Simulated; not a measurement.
A nudged elastic band was laid between two geometries of BFH3N + ClH (8 atoms, charge 0, multiplicity 1).

Theory: RKS BLYP-D4/def2-SVP.

```
movable images  : 7
climbing image  : yes
spring          : 5.0 eV/Å²
optimiser       : quadratic models (default)
start path      : through a guess of the saddle point
force threshold : 0.05 eV/Å
iteration limit : 60
end points      : relaxed
```

First end point:

```xyz
8
Properties=species:S:1:pos:R:3
B 0.033 -0.190 -0.200
H -0.045 -0.412 0.997
N 1.276 -0.183 -0.842
H 2.155 -0.330 -0.346
H 1.384 0.002 -1.841
F -1.101 0.018 -0.896
Cl 0.173 2.658 1.802
H 0.065 1.362 1.692
```

Last end point:

```xyz
8
Properties=species:S:1:pos:R:3
B -0.099 0.729 -0.861
H 0.727 -0.185 2.920
N 1.120 0.039 -0.893
H 1.266 -0.772 -1.495
H 1.919 0.295 -0.314
F -1.130 0.345 -1.631
Cl -0.329 2.141 0.222
H 0.465 0.332 2.418
```

(1) Which bonds break or form, and what moves?

(2) What energy profile does the band end with?

(3) What is the geometry of the highest image?

Results:

(1) Bonds broken: B1–H2, Cl7–H8. Bonds formed: B1–Cl7, H2–H8. BFH3N + ClH becomes BClFH2N + H2.

(2) It converged. The highest image is number 5 of 0 to 8, 1.20 eV above the first end and 1.87 eV above the last; the last end lies 0.68 eV below the first. The profile has 2 maxima (images 2, 5) with wells between them (image 4): this band takes more than one step, which may be the mechanism or a detour left from its start path. Neighbouring images differ by up to 1.5 eV, so the band resolves the path poorly. A vibrational analysis at the climbing image gives one clearly imaginary mode, 820i cm⁻¹: a first-order saddle point. The orbitals stay closed-shell, which can raise the energy where a bond breaks towards radicals; this wasn't checked here.

```
image  path coordinate (Å)  energy (eV)  B1–H2 (Å)  Cl7–H8 (Å)  B1–Cl7 (Å)
    0                 0.00         0.00       1.22        1.31        3.48
    1                 1.19         0.10       1.22        1.30        3.38
    2                 2.38         0.91       1.23        1.30        3.23
    3                 3.56         0.18       1.22        1.31        3.38
    4                 4.75         0.01       1.22        1.31        3.27
    5                 5.94         1.20       1.40        1.70        2.22
    6                 7.10        -0.33       2.32        2.38        1.81
    7                 8.26        -0.67       3.42        2.93        1.79
    8                 9.42        -0.68       3.98        2.95        1.79
```

(3) 
```xyz
8
Properties=species:S:1:pos:R:3
B 0.095 0.172 0.047
H 0.251 -0.006 1.425
N 1.320 -0.161 -0.589
H 1.291 -0.324 -1.598
H 2.195 0.278 -0.298
F -1.091 -0.314 -0.345
Cl -0.214 2.342 0.411
H 0.093 0.937 1.311
```

Run time: 8.4 min on 1 thread of Arm Neoverse V1, with other jobs on the host, peak memory 0.12 GiB.
